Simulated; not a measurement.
Stepwise reaction of `N#C[SiH2]C#N` with hydrogen chloride, as a gas-phase model of exchange steps in deposition or etching. ΔE in kJ/mol; ΔG adds harmonic PBE0-D4 terms to CCSD(T)/CBS, at 1 bar.

Gas-phase electronic energies from the program, PBE0-D4/def2-TZVP geometries. CCSD(T)/CBS is the MP2 limit (def2-TZVPP, def2-QZVPP) plus CCSD(T) − MP2 in def2-TZVPP, frozen cores. This one scheme is used for every species. DFT in def2-TZVPP. B3LYP here is the variant with VWN-RPA as its local correlation; programs differ in this.

```
step                                      reaction  PBE-D4  B3LYP-D4  ωB97M-V  CCSD(T)/CBS  ΔG(400 K)
   1  `N#C[SiH2]C#N` + HCl → `N#C[SiH2]Cl` + `C#N`   -61.0     -62.2    -65.2        -63.3      -59.8
```

(1) Give the row of step 2, `N#C[SiH2]Cl` + HCl → `Cl[SiH2]Cl` + `C#N`. (Estimate.)

(2) By hand: ΔE of the 2 steps together at CCSD(T)/CBS.

## Answers

(1) The program gave:
| step | reaction | PBE-D4 | B3LYP-D4 | ωB97M-V | CCSD(T)/CBS | ΔG(400 K) |
| --- | --- | --- | --- | --- | --- | --- |
| 2 | `N#C[SiH2]Cl` + HCl → `Cl[SiH2]Cl` + `C#N` | -62.7 | -63.0 | -66.0 | -64.4 | -56.2 |

(2) (-63.3) + (-64.4) = -127.7 kJ/mol, or -63.9 kJ/mol a step.

In ΔE the steps differ by no more than 1.1 kJ/mol. All are downhill at CCSD(T)/CBS. ΔG lies between -59.8 and -56.2 kJ/mol a step. PBE-D4 differs from CCSD(T)/CBS by 1.7 to 2.3 kJ/mol a step. Isolated molecules leave out the surface, adducts and barriers. Largest T1 diagnostic: 0.014.

Wall-clock times of runs on species here (2 to 7 atoms): PBE-D4/def2-TZVPP single point (5 runs), 0.25 to 1.9 s each; B3LYP-D4/def2-TZVPP single point (5 runs), 0.25 to 2.9 s each; CCSD(T)/def2-TZVPP single point (5 runs), 0.25 to 33 s each; PBE0-D4/def2-TZVP vibrational analysis (5 runs), 1.5 to 56 s each. They ran on 2 to 4 threads of Arm Neoverse V1 (where recorded). Some hosts were shared, so the times are rough. The program was a development build.
